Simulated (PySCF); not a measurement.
Identify the unknown among the candidates.

All candidates are C3H11NSi2.

* XPS: Si2p3/2 106.5, Si2p3/2 106.6, C1s 289.9, C1s 290.1, C1s 291.6, N1s 404.3, Si1s 1846.3, Si1s 1846.4 eV [ΔSCF SCAN, pcX-2 on the ionised atom, pcseg-1 elsewhere, spin-free X2C, 2p3/2 from a spin–orbit splitting computed afterwards within the 2p shell]
* 13C NMR: chemical shifts (computed TMS as zero) by class: 149.8 (1 C), 143.5 (1 C), 34.4 (1 C) ppm [GIAO KT2/pcSseg-1]
* NMR, other nuclei: isotropic shieldings of nuclei other than C and H, by class: 244 (1 N), 388 (1 Si), 429 (1 Si) ppm [GIAO KT2/pcSseg-1]
* Polarisability: 103.7 au [CAM-B3LYP/def2-SVPD]
* UV, first state: lowest singlet excitation: 5.42 eV (229 nm, f = 0.004) [TDDFT CAM-B3LYP/def2-SVPD]
* Rotational structure: rotational constants A, B, C: 8.951, 0.683, 0.658 GHz [PBE0-D3(BJ)/def2-SVP]
* Dipole: 1.16 D [CAM-B3LYP/def2-SVPD]

Gas-phase values; electronic properties from PySCF, density fitting. Levels stand in brackets. One conformer (not necessarily the lowest) at the PBE0-D3(BJ)/def2-SVP geometry, without solvent, vibrations or thermal averaging. Each NMR value is the plain mean over a class of atoms that symmetry, rotation or inversion makes alike.

Question: Which candidate is it?
A. `C[C@@H]1C[SiH2]N[SiH2]1`
B. `N[Si@@H]([SiH3])C1CC1`
C. `CN[SiH2]/C=C/[SiH3]`
D. `C[Si@@H]1CC[SiH2]N1`

Answer: C. It is `CN[SiH2]/C=C/[SiH3]`. Numbering: `[CH3:1][NH:2][SiH2:3]/[CH:4]=[CH:5]/[SiH3:6]`. Its formula, C3H11NSi2, gives 1 degree of unsaturation: 0 rings and 1 π bond in the structure found. 3 carbons fall into 3 classes; from least to most shielded: alkene CH carbon [C4] (149.8 ppm), alkene CH carbon [C5] (143.5 ppm), N-methyl carbon [C1] (34.4 ppm). The other shieldings belong to: 244 ppm, silicon-bound nitrogen [N2]; 388 ppm, SiH2 silicon [Si3]; 429 ppm, SiH3 silicon [Si6]. The core levels belong to: Si2p3/2 106.5 eV, SiH2 silicon [Si3]; Si2p3/2 106.6 eV, SiH3 silicon [Si6]; C1s 289.9 eV, alkene CH carbon [C4]; C1s 290.1 eV, alkene CH carbon [C5]; C1s 291.6 eV, N-methyl carbon [C1]; N1s 404.3 eV, silicon-bound nitrogen [N2]; Si1s 1846.3 eV, SiH2 silicon [Si3]; Si1s 1846.4 eV, SiH3 silicon [Si6]. The optimised geometry has point group C1 and is an asymmetric top.

The others, at the same levels:
- `N[Si@@H]([SiH3])C1CC1` fails: its computed core binding energies are Si2p3/2 106.2, Si2p3/2 106.2, C1s 289.9, C1s 290.4, C1s 290.4, N1s 404.5, Si1s 1845.9, Si1s 1846.1 eV, rotational constant A is 3.411 GHz (against 8.951 GHz) and smallest rotational constant is 1.185 GHz (against 0.658 GHz).
- `C[C@@H]1C[SiH2]N[SiH2]1` fails: its computed lowest singlet excitation is 6.26 eV (198 nm, f = 0.006) (against 5.42 eV), static isotropic polarisability is 93.1 au (against 103.7 au) and rotational constant A is 3.405 GHz (against 8.951 GHz).
- `C[Si@@H]1CC[SiH2]N1` fails: its computed core binding energies are Si2p3/2 106.3, Si2p3/2 106.5, C1s 289.9, C1s 290.0, C1s 290.0, N1s 403.7, Si1s 1846.2, Si1s 1846.3 eV, lowest singlet excitation is 6.35 eV (195 nm, f = 0.009) (against 5.42 eV) and static isotropic polarisability is 92.6 au (against 103.7 au).

Each candidate is one conformer, not necessarily the lowest. Dipoles, sizes and rotational constants follow the conformer. The torsions of the flexible species, by atom-mapped SMILES:
- `[CH3:1][NH:2][SiH2:3]/[CH:4]=[CH:5]/[SiH3:6]`: C1–N2–Si3–C4 160°, N2–Si3–C4–C5 124°
- `[NH2:1][Si@@H:2]([SiH3:3])[CH:4]1[CH2:5][CH2:6]1`: N1–Si2–C4–C5 -47°, H–N1–Si2–Si3 27°, H–N1–Si2–Si3 166°

The conformers of `C[C@@H]1C[SiH2]N[SiH2]1` and `C[Si@@H]1CC[SiH2]N1` aren't listed.

Timing: 10 timed runs behind this (inputs of 17 atoms) took 28 s to 3 min of wall time each (median 1.9 min), on one thread of Arm Neoverse V1 (where recorded). For example: KT2/pcSseg-1 NMR shielding, 28 s; TDDFT CAM-B3LYP/def2-SVPD (3 runs), 2.2 to 2.4 min each; PBE0-D3(BJ)/def2-SVP geometry optimisation (3 runs), 41 s to 3 min each. The times give a sense of scale, and aren't a controlled comparison. Some hosts were shared with other jobs, which can slow a run.
